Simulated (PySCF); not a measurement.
Someone meant to run DF-PBE0/def2-SV(P) run with PySCF on Cl₆W (SMILES [Cl][W]([Cl])([Cl])([Cl])([Cl])[Cl]), singlet, geometry from GFN2-xTB (such geometries of metal compounds can be far from the true shape) (core potentials on W).

Input for PySCF:
```python
from pyscf import gto, scf, dft

mol = gto.Mole()
mol.atom = '''
    W     0.000000    0.000000   -0.000000
    Cl    2.022265    0.855487   -0.655734
    Cl    0.662076    0.114261    2.190890
    Cl   -0.662076   -0.114261   -2.190890
    Cl   -2.022265   -0.855487    0.655734
    Cl   -0.850589    2.122849    0.146331
    Cl    0.850589   -2.122849   -0.146331
'''
mol.basis = 'def2-sv(p)'
mol.ecp = {'W': 'def2-sv(p)'}
mol.charge = 0
mol.spin = 0
mol.verbose = 3
mol.unit = 'Bohr'
mol.build()

mf = dft.RKS(mol)
mf.xc = 'pbe0'
mf = mf.density_fit(auxbasis='def2-universal-jkfit')
mf.kernel()
mf.analyze()
```

The log (banner, timings and long lists left out):

```
converged SCF energy = -2809.81834524225
**** MO energy ****
MO #1   energy= -101.924271683441  occ= 2
MO #2   energy= -101.924135970165  occ= 2
MO #3   energy= -101.924126876381  occ= 2
MO #4   energy= -101.923986998658  occ= 2
MO #5   energy= -101.92397919474   occ= 2
MO #6   energy= -101.923971239189  occ= 2
MO #7   energy= -9.86637875804093  occ= 2
MO #8   energy= -9.86520628712734  occ= 2
MO #9   energy= -9.86519839687335  occ= 2
MO #10  energy= -9.86517112817864  occ= 2
MO #11  energy= -9.86515637210779  occ= 2
MO #12  energy= -9.86514748495176  occ= 2
MO #13  energy= -7.61622205961826  occ= 2
MO #14  energy= -7.61217302892351  occ= 2
MO #15  energy= -7.61216253896944  occ= 2
MO #16  energy= -7.61215745924189  occ= 2
MO #17  energy= -7.61166703554454  occ= 2
MO #18  energy= -7.61165891447414  occ= 2
MO #19  energy= -7.56187642441302  occ= 2
MO #20  energy= -7.56186584148774  occ= 2
MO #21  energy= -7.56157597374539  occ= 2
MO #22  energy= -7.56156541285122  occ= 2
MO #23  energy= -7.56114298849785  occ= 2
MO #24  energy= -7.56066622555215  occ= 2
MO #25  energy= -7.55509065839541  occ= 2
MO #26  energy= -7.5545800298118   occ= 2
MO #27  energy= -7.55417468534061  occ= 2
MO #28  energy= -7.55416957900083  occ= 2
MO #29  energy= -7.55388545364862  occ= 2
MO #30  energy= -7.5538802202685   occ= 2
MO #31  energy= -4.04957005967371  occ= 2
MO #32  energy= -2.81404863324765  occ= 2
MO #33  energy= -2.81404664898118  occ= 2
MO #34  energy= -2.81064574963758  occ= 2
MO #35  energy= -1.46475247031776  occ= 2
MO #36  energy= -1.4647497839888   occ= 2
MO #37  energy= -1.45699100493729  occ= 2
MO #38  energy= -1.40599930568625  occ= 2
MO #39  energy= -1.40599406061888  occ= 2
MO #40  energy= -1.18776213905305  occ= 2
MO #41  energy= -0.897879548895878 occ= 2
MO #42  energy= -0.89787687223386  occ= 2
MO #43  energy= -0.892424873182933 occ= 2
MO #44  energy= -0.627684576821037 occ= 2
MO #45  energy= -0.627681405014857 occ= 2
MO #46  energy= -0.578760397037064 occ= 2
MO #47  energy= -0.576799443372615 occ= 2
MO #48  energy= -0.57679648860531  occ= 2
MO #49  energy= -0.499323291270343 occ= 2
MO #50  energy= -0.498222552985938 occ= 2
MO #51  energy= -0.498219058995596 occ= 2
MO #52  energy= -0.343027881244773 occ= 2
MO #53  energy= -0.292858293412887 occ= 2
MO #54  energy= -0.292855721933117 occ= 2
MO #55  energy= -0.287005914727621 occ= 2
MO #56  energy= -0.139987512165063 occ= 2
MO #57  energy= -0.13998628497521  occ= 2
MO #58  energy= -0.130788398646765 occ= 2
MO #59  energy= -0.081808052479717 occ= 0
MO #60  energy= 0.0107662778036526 occ= 0
MO #61  energy= 0.0107668649800671 occ= 0
MO #62  energy= 0.0128375000867515 occ= 0
MO #63  energy= 0.0674299632181143 occ= 0
MO #64  energy= 0.163312575495406  occ= 0
MO #65  energy= 0.163314560538208  occ= 0
MO #66  energy= 0.20551031202849   occ= 0

WARN: Weak orthogonality for localized orbitals 1.587716148155649e-08

Dipole moment(X, Y, Z, Debye):  0.00000,  0.00000, -0.00000
```

Task: Diagnose this run.

Result: unit='Bohr' was typed over coordinates in ångström. The run ends without an error, but with the wrong result: -2809.81835 Eh against -2826.69846 Eh for the correct input (16.88 Eh). Signs: nuclear repulsion 1882.42 Eh in place of 996.13 Eh. Mend: drop the unit.
```diff
 mol.spin = 0
-mol.unit = 'Bohr'
 mol.build()
```
